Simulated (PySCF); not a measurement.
Two species compared at the same levels of theory.

First species: CH7F2PSi2.
Geometry (GFN2-xTB, Å), atoms numbered from 1 in this order:
```xyz
13
CH7F2PSi2 angstrom
C     -1.368   -1.353   -0.307
Si    -1.267    0.517    0.014
Si     0.945    1.199   -0.173
F      1.097    2.606    0.600
F      1.216    1.728   -1.672
P      2.789    0.037    0.358
H     -2.386   -1.711   -0.187
H     -0.743   -1.918    0.380
H     -1.053   -1.602   -1.317
H     -1.771    0.800    1.367
H     -2.135    1.216   -0.943
H      2.378   -1.116   -0.296
H      2.294   -0.403    1.577
```

Second species: C7H4FP.
SMILES: `c1c(c(ccc1)F)C#P`

Levels: wB97X-D/def2-SVPD for dipole moment, HOMO energy, LUMO energy, HOMO–LUMO gap, static isotropic polarisability and electronic spatial extent ⟨r²⟩ about the centre of nuclear charge; TDDFT wB97X-D/def2-SVPD for lowest singlet excitation; TDA wB97X-D/def2-SVPD for lowest triplet excitation (Tamm–Dancoff); GFN2-xTB for rotational constant A and rotational constant C. Geometries: GFN2-xTB. Each species is one conformer at its optimised geometry, gas phase, non-relativistic unless stated. Electronic properties by PySCF.

Dipoles, sizes and rotational constants follow the conformer. The torsions of the flexible species, by atom-mapped SMILES:
- `[CH3:1][SiH2:2][Si:3]([F:4])([F:5])[PH2:6]`: C1–Si2–Si3–F4 -160°, H–P6–Si3–Si2 47°, H–P6–Si3–Si2 -46°

**Question.** Which has the higher dipole moment?

**Answer.** The first: 3.63 D against 2.63 D, a difference of 1.00 D.

**Question.** Which has the higher HOMO energy?

**Answer.** The second: -8.54 eV against -9.50 eV, a difference of 0.96 eV.

**Question.** Which of the two has the higher T1 energy, and by how much?

**Answer.** The first: 5.16 eV against 2.72 eV, a difference of 2.44 eV.

**Question.** Which has the higher LUMO energy?

**Answer.** The first: 0.81 eV against -0.50 eV, a difference of 1.31 eV.

**Question.** Which of the two has the higher rotational constant C, and by how much?

**Answer.** The first: 0.960 GHz against 0.711 GHz, a difference of 0.249 GHz.

**Question.** Which of the two has the higher HOMO–LUMO gap, and by how much?

**Answer.** The first: 10.31 eV against 8.04 eV, a difference of 2.27 eV.

**Question.** Which has the higher ⟨r²⟩?

**Answer.** The second: 1447 bohr² against 1284 bohr², a difference of 163 bohr².

**Question.** Which has the higher static isotropic polarisability?

**Answer.** The second: 112.3 au against 93.5 au, a difference of 18.8 au.

On the first: No computed singlet falls in the visible range (750 to 380 nm, 1.65 to 3.26 eV); S1 lies 2.66 eV above its blue end. The polarisability is 13.86 Å³ as a volume (1 au = 0.148185 Å³), or 1.26 au for each of the 74 electrons.

On the second: S1 lies 4.13 eV below the HOMO–LUMO gap; its leading configuration is HOMO→LUMO+1, weight 0.51, beside HOMO−2→LUMO, weight 0.40.

Cost: of two timed runs behind this (TDDFT wB97X-D/def2-SVPD; inputs of 13 atoms), the shorter needed 33 s of wall time and the longer 98 s, on one thread of Arm Neoverse V2 (where recorded). Some hosts were shared, so the times are rough.
